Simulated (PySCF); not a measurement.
Compound: bis(difluoroboryl)methane, CH₂B₂F₄.
SMILES with atom numbers: `[F:1][B:2]([F:3])[CH2:4][B:5]([F:6])[F:7]` (hydrogens: H8, H9 on C4)

Computed by this run: PBE0-D3(BJ)/def2-SVP geometry optimisation, gas phase in PySCF 2.14.0; density fitting, grid level 1; the optimiser is geomeTRIC in internal coordinates, started from a GFN2-xTB structure with every atom displaced at random (about 0.01 Å).

The end geometry, which sets the zero of energy:
```
atom  x, y, z in Å
F1     -1.5064   -1.2049   -1.1100
B2     -1.2139   -0.1299   -0.4037
F3     -1.9269    0.9527   -0.6486
C4     -0.0543   -0.1265    0.6386
B5      1.2730    0.2271   -0.1011
F6      1.7447    1.4587   -0.1249
F7      1.9612   -0.6833   -0.7649
H8     -0.2560    0.6247    1.4147
H9      0.0370   -1.1356    1.0667
```

**Question.** These geometries come from the run, each turned onto the end geometry. Order them by energy, lowest first.
A.
```
atom  x, y, z in Å
F1     -1.5210   -1.1836   -1.1054
B2     -1.1847   -0.1174   -0.4032
F3     -1.8042    1.0122   -0.6889
C4     -0.0559   -0.1671    0.6703
B5      1.2475    0.2252   -0.1054
F6      1.6089    1.4892   -0.2252
F7      1.9840   -0.6714   -0.7367
H8     -0.2461    0.5741    1.4615
H9      0.0300   -1.1781    1.0997
```
B.
```
atom  x, y, z in Å
F1     -1.5975   -1.1838   -1.1082
B2     -1.2589   -0.1161   -0.4105
F3     -1.9776    0.9702   -0.6526
C4     -0.0214   -0.1469    0.6233
B5      1.3002    0.2247   -0.1058
F6      1.7323    1.4729   -0.1916
F7      2.0899   -0.6632   -0.6615
H8     -0.2322    0.5702    1.4181
H9      0.0237   -1.1449    1.0555
```
C.
```
atom  x, y, z in Å
F1     -1.5541   -1.1858   -1.0994
B2     -1.2056   -0.1208   -0.4021
F3     -1.8671    0.9868   -0.6802
C4     -0.0517   -0.1566    0.6523
B5      1.2595    0.2359   -0.1052
F6      1.6775    1.4842   -0.2000
F7      2.0037   -0.6724   -0.7082
H8     -0.2461    0.5815    1.4432
H9      0.0424   -1.1697    1.0664
```

**Answer.** C (0.008 eV), A (0.018 eV), B (0.063 eV).

In the order of the answer:

| step | E above end (eV) | largest force (eV/Å) | rms force component (eV/Å) | rms distance from end (Å) | rms bond change (Å) | bond most changed (Å) |
| --- | --- | --- | --- | --- | --- | --- |
| 2 | 0.008 | 0.24 | 0.076 | 0.058 | 0.002 | B2–C4 +0.004 |
| 1 | 0.018 | 0.21 | 0.072 | 0.084 | 0.003 | C4–B5 +0.006 |
| 0 | 0.063 | 1.48 | 0.372 | 0.077 | 0.020 | B2–C4 +0.054 |

What follows is the cost of the whole optimisation. Time: 52 s; peak memory 0.44 GiB. Hardware: an Arm Neoverse V1 with one thread, shared host.
